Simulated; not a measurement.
(Me2B-mu-H)2 (C4H14B2). Charge 0, multiplicity 1. Geometry B3LYP-D4/def2-SVP.

```
atom   x (Å)   y (Å)   z (Å)
  B1  -0.877  -0.142  -0.230
  B2   0.877   0.142   0.230
  C3  -1.443   0.394  -1.616
  C4  -1.850  -0.927   0.754
  C5   1.850   0.927  -0.754
  C6   1.443  -0.394   1.616
  H7   0.249  -0.843  -0.427
  H8  -0.249   0.843   0.427
  H9  -2.293   1.075  -1.438
 H10  -1.845  -0.446  -2.209
 H11  -0.714   0.927  -2.243
 H12  -2.715  -0.293   1.014
 H13  -2.265  -1.814   0.244
 H14  -1.390  -1.267   1.693
 H15   2.268   1.813  -0.243
 H16   2.713   0.292  -1.016
 H17   1.389   1.269  -1.692
 H18   0.713  -0.926   2.244
 H19   1.846   0.446   2.209
 H20   2.293  -1.076   1.438
```

Estimate the orbital energies around the gap (eV) with HF/STO-3G, PBE-D4/def2-TZVP, revPBE-D4/def2-TZVP, PBE0-D4/def2-SVP, PBE0-D4/def2-TZVP.


| orbital | HF/STO-3G | PBE-D4/def2-TZVP | revPBE-D4/def2-TZVP | PBE0-D4/def2-SVP | PBE0-D4/def2-TZVP |
| --- | --- | --- | --- | --- | --- |
| HOMO−9 | -14.20 | -9.73 | -9.69 | -11.18 | -11.25 |
| HOMO−8 | -14.08 | -9.69 | -9.64 | -11.18 | -11.25 |
| HOMO−7 | -13.34 | -9.07 | -9.04 | -10.49 | -10.56 |
| HOMO−6 | -13.30 | -9.01 | -8.98 | -10.42 | -10.50 |
| HOMO−5 | -13.19 | -8.92 | -8.89 | -10.33 | -10.43 |
| HOMO−4 | -13.04 | -8.71 | -8.68 | -10.13 | -10.19 |
| HOMO−3 | -11.89 | -8.17 | -8.15 | -9.42 | -9.49 |
| HOMO−2 | -11.83 | -7.94 | -7.89 | -9.32 | -9.37 |
| HOMO−1 | -11.21 | -7.66 | -7.61 | -8.95 | -9.02 |
| HOMO | -10.79 | -7.13 | -7.08 | -8.45 | -8.51 |
| LUMO | 7.34 | -0.83 | -0.74 | 0.24 | 0.17 |
| LUMO+1 | 13.71 | -0.30 | -0.23 | 1.33 | 0.42 |
| LUMO+2 | 14.25 | 0.71 | 0.76 | 2.25 | 1.46 |
| LUMO+3 | 16.97 | 1.02 | 1.08 | 2.74 | 1.79 |
| LUMO+4 | 17.18 | 1.54 | 1.58 | 3.18 | 2.25 |
| LUMO+5 | 17.94 | 1.56 | 1.64 | 3.53 | 2.37 |

Time and hardware: 5 timed runs behind this (inputs of 20 atoms) needed 0.25 to 4.7 s of wall time each (median 2.8 s), on 4 threads of Intel Xeon at 2.8 GHz. For example: PBE0-D4/def2-SVP single point, 1.9 s; revPBE-D4/def2-TZVP single point, 2.8 s; PBE-D4/def2-TZVP single point, 3.7 s; PBE0-D4/def2-TZVP single point, 4.7 s. Launch command: `dft run in.yaml --threads 4 --pin off --events-out ev --progress --plain --max-ram 4787MiB`. This isn't a like-for-like benchmark. The hosts were shared, so the times are rough. The program was a development build.
